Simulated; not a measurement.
Two members of one family (Ge19H28 nanocrystal and its variants), computed with an electronic-structure code in the gas phase. The two geometries come from different levels. Binding counts from free atoms in the multiplicity of their measured ground term, without zero-point energy. Sets without diffuse functions give affinities that are too small. A dash marks a value that wasn't run or was left out as unsound. The structures are stationary points that may keep the symmetry of their start. Remarks come from the PBE and PBE0 runs and from stability tests at other levels; not every state was tested. A HOMO above zero means that the electron is unbound at that level and held by the basis, or that self-interaction error raises the level; the energy of removing that electron tells which. HOMO above LUMO (over both spins in singlets and doublets, within one spin in higher multiplets; at PBE or PBE0), or a gap under 0.15 eV within one spin, warns that the state may not be the lowest or that an electron is smeared out.

First: Ge19H28 (singlet, charge 0, PBE-D4/def2-SVP geometry).

```tsv
atom	x (Å)	y (Å)	z (Å)
Ge1	0.239	-3.885	-1.652
Ge2	3.619	-2.051	-0.765
Ge3	-3.139	-1.733	-2.242
Ge4	0.277	0.093	-1.250
Ge5	-3.052	2.199	-1.931
Ge6	-2.676	-0.052	1.413
Ge7	0.415	4.082	-1.024
Ge8	0.660	-2.178	1.995
Ge9	0.748	1.807	2.310
Ge10	3.707	1.985	-0.450
Ge11	-2.206	-3.923	-1.677
Ge12	1.194	-2.012	-0.389
Ge13	4.800	-0.117	0.158
Ge14	-1.762	-2.116	2.367
Ge15	-2.159	0.125	-0.974
Ge16	1.282	1.993	-0.073
Ge17	-2.027	4.230	-1.035
Ge18	-1.675	1.793	2.675
Ge19	1.598	-0.292	3.246
H20	0.786	-5.229	-1.082
H21	0.744	-3.763	-3.121
H22	3.851	-2.078	-2.306
H23	4.214	-3.367	-0.180
H24	-2.872	-1.459	-3.752
H25	-4.683	-1.745	-2.037
H26	0.614	0.205	-2.772
H27	-2.792	2.154	-3.467
H28	-4.596	2.246	-1.722
H29	-4.227	-0.032	1.595
H30	0.919	4.169	-2.496
H31	1.018	5.294	-0.253
H32	1.241	-3.517	2.550
H33	1.387	3.016	3.065
H34	3.943	2.241	-1.969
H35	4.358	3.167	0.328
H36	-2.690	-4.971	-2.726
H37	-2.734	-4.371	-0.287
H38	6.262	-0.108	-0.381
H39	4.869	-0.239	1.705
H40	-2.455	-3.370	1.763
H41	-2.028	-2.114	3.903
H42	-2.538	4.478	0.411
H43	-2.461	5.450	-1.903
H44	-2.310	3.156	2.278
H45	-1.946	1.563	4.193
H46	3.153	-0.325	3.230
H47	1.132	-0.399	4.730
```

| level | HOMO (eV) | LUMO (eV) | gap (eV) | vertical EA (eV) | vertical triplet (eV) | binding per atom (eV) |
| --- | --- | --- | --- | --- | --- | --- |
| PBE-D4/def2-SVP | -5.97 | -1.87 | 4.09 | – | – | 2.88 |
| PBE-D4/def2-TZVP | -6.00 | -1.95 | 4.05 | 0.69 | 3.97 | 2.88 |
| B3LYP-D4/6-31G | -6.62 | -1.22 | 5.39 | – | – | 2.82 |
| PBE0-D4/def2-SVP | -6.89 | -1.18 | 5.71 | – | – | 2.89 |
| PBE0-D4/def2-TZVP | -6.88 | -1.24 | 5.65 | 0.39 | 4.54 | 2.88 |

Remarks: HOMO above zero (-1 doublet), gap within one spin near zero at PBE or PBE0 (-1 doublet), gap within one spin near zero at PBE or PBE0 (triplet).

Second: CH30Ge19, 1 of the caps CH3 (singlet, charge 0, r2SCAN-D4/def2-SVP geometry).

```xyz
50

Ge   -2.230   -0.782    3.382
Ge   -2.306   -3.388    0.478
Ge   -0.985    2.985    2.672
Ge   -0.992    0.286   -0.234
Ge    0.168    4.021   -0.909
Ge    2.487    1.529    1.243
Ge    0.087    1.327   -3.906
Ge    1.252   -2.187    1.928
Ge    2.420   -1.121   -1.720
Ge   -1.118   -2.321   -3.222
Ge   -1.385    1.278    4.353
Ge   -1.028   -1.527    1.396
Ge   -1.532   -4.160   -1.690
Ge    2.516   -0.313    2.832
Ge    0.209    2.191    0.702
Ge    0.139   -0.468   -2.259
Ge    0.997    3.436   -3.115
Ge    3.657    0.729   -0.736
Ge    2.450   -2.906   -0.065
C    -2.842    0.822   -0.669
H    -2.232   -1.900    4.445
H    -3.698   -0.547    2.965
H    -3.766   -2.906    0.322
H    -2.320   -4.562    1.479
H    -2.354    3.518    2.194
H    -0.229    4.173    3.302
H    -3.395   -0.033   -1.092
H    -3.362    1.165    0.239
H    -2.838    1.640   -1.405
H    -1.303    4.467   -1.053
H     0.957    5.226   -0.354
H     3.242    2.741    1.838
H    -1.393    1.556   -4.285
H     0.822    0.885   -5.188
H     1.222   -3.339    2.959
H     3.132   -1.595   -3.008
H    -2.484   -1.759   -3.675
H    -0.400   -2.842   -4.485
H    -2.419    1.811    5.369
H    -0.083    0.994    5.125
H    -2.605   -5.087   -2.303
H    -0.247   -4.991   -1.516
H     1.969    0.121    4.206
H     3.980   -0.762    3.031
H     2.535    3.360   -3.091
H     0.603    4.552   -4.108
H     3.875    1.864   -1.756
H     5.047    0.212   -0.305
H     1.860   -4.209   -0.636
H     3.919   -3.186    0.324
```

Q: Estimate the same table for the second.

A: 
```
            level  HOMO (eV)  LUMO (eV)  gap (eV)  vertical EA (eV)  vertical triplet (eV)  binding per atom (eV)
  PBE-D4/def2-SVP      -5.88      -1.74      4.14                 –                      –                   2.98
 PBE-D4/def2-TZVP      -5.92      -1.83      4.09              0.56                   4.00                   2.98
   B3LYP-D4/6-31G      -6.53      -1.08      5.45                 –                      –                   2.91
 PBE0-D4/def2-SVP      -6.81      -1.05      5.75                 –                      –                   2.98
PBE0-D4/def2-TZVP      -6.80      -1.12      5.68              0.29                   4.54                   2.98
```

Remarks: HOMO above zero (-1 doublet), gap within one spin near zero at PBE or PBE0 (-1 doublet), gap within one spin near zero at PBE or PBE0 (triplet).

Wall times: PBE-D4/def2-SVP single point (2 runs, 47 to 50 atoms), 4.1 to 6 s each; PBE0-D4/def2-SVP single point (2 runs, 47 to 50 atoms), 6 to 8.5 s each; B3LYP-D4/6-31G single point (2 runs, 47 to 50 atoms), 4.4 to 11 s each; PBE-D4/def2-TZVP single point (6 runs, 47 to 50 atoms), 6.5 to 28 s each; PBE-D4/def2-SVP relaxation (47 atoms), 28 s; r2SCAN-D4/def2-SVP relaxation (50 atoms), 42 s; PBE0-D4/def2-TZVP single point (8 runs, 47 to 50 atoms), 15 s to 1.8 min each. They ran on one NVIDIA H100 GPU, with 11 threads of AMD EPYC 7R13. Launch command of the longest: `dft run in.yaml --threads 11 --pin off --events-out ev --progress --plain --max-ram 174080MiB --backend cuda --devices 0, --max-vram 75GiB`. This isn't a like-for-like benchmark. The hosts were shared with other jobs. The program was a development build.
